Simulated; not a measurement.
All-electron atom: the gold ion Au45+ in [Ar] 3d10 4s2 4p4. Calculated with a radial shooting solver on a logarithmic mesh with Libxc functionals: scalar-relativistic Kohn-Sham, SCAN, spin-polarised, spherical densities, finite nucleus; open shells are filled with parallel spins first (spin-orbit coupling, left out, can overturn this in heavy ions); meta-GGA in the generalised Kohn-Sham scheme; Fermi nuclear charge, rms radius 5.4371 fm.

Normalised radial functions P(r) = r R(r), r in bohr:

r,3d down,4s up
0.001029,0.0001,0.2174
0.001308,0.0001,0.2578
0.00165,0.0002,0.3018
0.002097,0.0004,0.3518
0.002666,0.0007,0.4049
0.003389,0.0014,0.4582
0.004309,0.0026,0.5070
0.005477,0.0049,0.5438
0.006963,0.0094,0.5580
0.008852,0.0176,0.5357
0.01116,0.0322,0.4642
0.01419,0.0593,0.3233
0.01804,0.1075,0.1057
0.02293,0.1904,-0.1809
0.02916,0.3274,-0.4977
0.03706,0.5425,-0.7650
0.04712,0.8568,-0.8632
0.0599,1.2756,-0.6705
0.07554,1.7491,-0.1626
0.09603,2.2190,0.5674
0.1221,2.5196,1.1554
0.1552,2.4971,1.1481
0.1973,2.0905,0.3303
0.2508,1.4194,-0.9539
0.3188,0.7428,-1.8917
0.4053,0.2799,-1.8892
0.5111,0.0745,-1.1891
0.6498,0.0113,-0.4512
0.826,0.0009,-0.0962
1.05,0.0000,-0.0102

3d down: eigenvalue -4377.0 eV, 0 radial nodes, <r> = 0.164 bohr, 90 % of the charge inside 0.252 bohr. 4s up: eigenvalue -2617.5 eV, 3 radial nodes at r = 0.0198, 0.0799, 0.211 bohr, <r> = 0.364 bohr, 90 % of the charge inside 0.513 bohr.

Empty levels of this run are not shown, since the potential may be unsettled where no density lies.

Time and hardware: the run behind this took 0.18 s on one thread (processor not recorded).
